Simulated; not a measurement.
Reactions of `CCC(O)(O)F`.

Gas-phase electronic energies from the program, PBE0-D4/def2-TZVP geometries. CCSD(T)/CBS adds triple-zeta CCSD(T) − MP2 to the extrapolated MP2 energy (def2 sets, frozen cores). This one scheme is used for every species. Triplets are unrestricted, without spin–orbit coupling. For Ga outer-core shells are correlated without core-valence functions, which leaves a few kJ/mol of doubt a bond. Scalar relativity is left out up to krypton. Each species was taken in one conformer, which may not be the lowest.

Order these by ΔE at CCSD(T)/CBS, lowest first. (Best estimate.)
A. `CCC(O)(O)F` + H₂ → `OC(O)F` + ethane
B. `CCC(O)(O)F` + `[CH2]1[S][GaH]1` → `C[CH]1[S][GaH]1` + `CC(O)(O)F`
C. `CCC(O)(O)F` → `[CH2]` (triplet) + `CC(O)(O)F`
D. `CCC(O)(O)F` + H₂ → `CCC(O)O` + H–F
E. `CCC(O)(O)F` + H₂O → `OC(O)(O)F` + ethane
F. `CCC(O)(O)F` + H–F → `OC(O)(F)CF` + CH₄
G. `CCC(O)(O)F` + `S=CS` → `CCSC=S` + `OC(O)F`
H. `CCC(O)(O)F` → `CCOC(O)F`

D (-45.3 kJ/mol), A (-32.8 kJ/mol), B (-10.5 kJ/mol), E (+13.4 kJ/mol), G (+23.5 kJ/mol), F (+42.6 kJ/mol), H (+62.1 kJ/mol), C (+430.4 kJ/mol).

Largest T1 diagnostic: 0.018, for `S=CS`.

Wall-clock times of runs on species here: PBE0-D4/def2-TZVP vibrational analysis (12 runs), 0.15 s to 4.5 min each. They ran on 2 to 4 threads of various AMD EPYC, Arm Neoverse and Intel Xeon processors (where recorded). Some shared hosts; development build.
